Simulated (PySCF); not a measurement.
Choosing a molecule for a target property.

Each SMILES stands for a single optimised conformer of the isolated species, non-relativistic unless stated. Electronic properties by PySCF.

The conformers computed, where there is a choice (atom-mapped SMILES and torsion angles):
- `[CH3:1][CH:2]([CH3:3])[C:4]([CH3:5])([CH3:6])[C:7](=[O:8])[F:9]`: C1–C2–C4–C5 -59°, C2–C4–C7–O8 -124°
- `[F:1][CH2:2][C@@H:3]1[CH:4]=[CH:5][Si@@H:6]([CH2:7][F:8])[O:9]1`: F1–C2–C3–C4 -66°, C5–Si6–C7–F8 -93°
- `[O:1]=[CH:2][O:3][CH2:4][C:5]([F:6])([F:7])[F:8]`: O1–C2–O3–C4 3°, C2–O3–C4–C5 106°, O3–C4–C5–F6 -176°
- `[CH3:1][CH:2]([CH3:3])[P@@:4](=[O:5])([OH:6])[CH2:7][C:8]([F:9])([F:10])[F:11]`: C1–C2–P4–O5 -178°, C2–P4–C7–C8 66°, P4–C7–C8–F9 177°, H–O6–P4–C2 -123°
- `[CH3:1][Si@@H:2]1[CH2:3][C@H:4]([CH2:5][SiH3:6])[SiH2:7]1`: C3–C4–C5–Si6 174°
- `[CH3:1][C:2](=[O:3])[C@H:4]([CH3:5])[O:6][CH:7]([CH3:8])[CH3:9]`: C1–C2–C4–C5 101°, C2–C4–O6–C7 -152°, C4–O6–C7–C8 -155°
- `[CH3:1][CH2:2][C:3](=[O:4])[O:5][C@@H:6]([CH3:7])[CH2:8][CH3:9]`: C1–C2–C3–O4 -1°, C2–C3–O5–C6 180°, C3–O5–C6–C7 84°, O5–C6–C8–C9 64°

Task: Wanted: HOMO–LUMO gap between 7.3 eV and 8.5 eV (PBE0/pcSseg-1) and HOMO energy below -8 eV (PBE0/pcSseg-1), at GFN2-xTB geometries. Which candidate meets both?
A. `CC(C)C(C)(C)C(=O)F`
B. `C[Si@@H]1C[C@H](C[SiH3])[SiH2]1`
C. `FC[C@@H]1C=C[Si@@H](CF)O1`
D. `CC(=O)[C@H](C)OC(C)C`
E. `O=COCC(F)(F)F`
F. `CC(C)[P@@](=O)(O)CC(F)(F)F`

Result: A. Computed values:
| species | HOMO–LUMO gap | HOMO energy |
| --- | --- | --- |
| CC(=O)[C@H](C)OC(C)C | 6.64 eV | -6.95 eV |
| FC[C@@H]1C=C[Si@@H](CF)O1 | 7.22 eV | -7.78 eV |
| C[Si@@H]1C[C@H](C[SiH3])[SiH2]1 | 7.43 eV | -7.41 eV |
| CC(C)C(C)(C)C(=O)F | 8.37 eV | -8.61 eV |
| O=COCC(F)(F)F | 8.58 eV | -8.92 eV |
| CC(C)[P@@](=O)(O)CC(F)(F)F | 8.92 eV | -8.11 eV |

Task: Wanted: dipole moment below 1 D (PBE0/pcSseg-1) and smallest rotational constant below 0.8 GHz (GFN2-xTB), at GFN2-xTB geometries. Which candidate meets both?
A. `CC(=O)[C@H](C)OC(C)C`
B. `CC(C(C)C)(C(F)=O)C`
C. `FC[C@@H]1C=C[Si@@H](CF)O1`
D. `CCC(=O)O[C@@H](C)CC`

Result: C. Computed values:
```
                  species  dipole moment  smallest rotational constant
FC[C@@H]1C=C[Si@@H](CF)O1         0.76 D                     0.590 GHz
      CCC(=O)O[C@@H](C)CC         1.86 D                     0.760 GHz
     CC(=O)[C@H](C)OC(C)C         2.99 D                     0.872 GHz
       CC(C(C)C)(C(F)=O)C         3.20 D                     1.221 GHz
```

Timing: 7 timed runs behind this (PBE0/pcSseg-1 NMR shielding; inputs of 11 to 23 atoms) needed 13 s to 2.9 min of wall time each (median 36 s), on one thread of AMD EPYC 9R45 or Intel Xeon Platinum 8488C (where recorded). Some hosts were shared, so the times are rough.
